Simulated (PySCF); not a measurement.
Cartesian coordinates in Å; atom numbers follow the order of the lines, from 1:
```xyz
17

In    0.000   -0.004    0.003
C     0.000   -0.024    2.245
H    -1.026    0.069    2.647
H     0.591    0.813    2.658
H     0.427   -0.959    2.648
C     2.112    0.011   -0.747
H     2.151   -0.085   -1.846
H     2.705   -0.820   -0.323
H     2.628    0.951   -0.479
C    -1.058    1.836   -0.721
H    -0.967    1.954   -1.815
H    -0.644    2.748   -0.254
H    -2.136    1.803   -0.483
C    -1.058   -1.826   -0.764
H    -2.063   -1.924   -0.319
H    -0.503   -2.752   -0.528
H    -1.187   -1.789   -1.861
```

Total charge -1.

Geometry: PBE0-D3(BJ)/def2-SVP; GIAO absolute shieldings from PySCF 2.14, gas phase, scalar relativity only through the core potential, averaged over equivalent atoms.

At KT2/pcSseg-1 (def2-TZVP on In) (178 basis functions, 2.1 min wall time (90 s CPU) on 1 thread of an Intel Xeon, shared host):
| atoms | σ (ppm) |
| --- | --- |
| C2/C6/C10/C14 | 197.1 |
| H3/H4/H5/H7/H8/H9/H11/H12/H13/H15/H16/H17 | 32.34 |

Question: Predict the values at PBE0/pcSseg-1 (def2-TZVP on In) on the same geometry.

Answer: 
```tsv
atoms	σ at PBE0/pcSseg-1 (def2-TZVP on In)	change
C2/C6/C10/C14	199.0	+1.9
H3/H4/H5/H7/H8/H9/H11/H12/H13/H15/H16/H17	32.50	+0.16
```

The largest change is at C2/C6/C10/C14 (carbon bonded to In, 3 H). Cost: 178 basis functions, 110 s wall time (79 s CPU) on 1 thread of an Intel Xeon, shared host.

In is described by an effective core potential, so it has no shielding of its own here; spin–orbit effects on the atoms bonded to it, which can be large, are absent, and the values of these neighbours are rough.
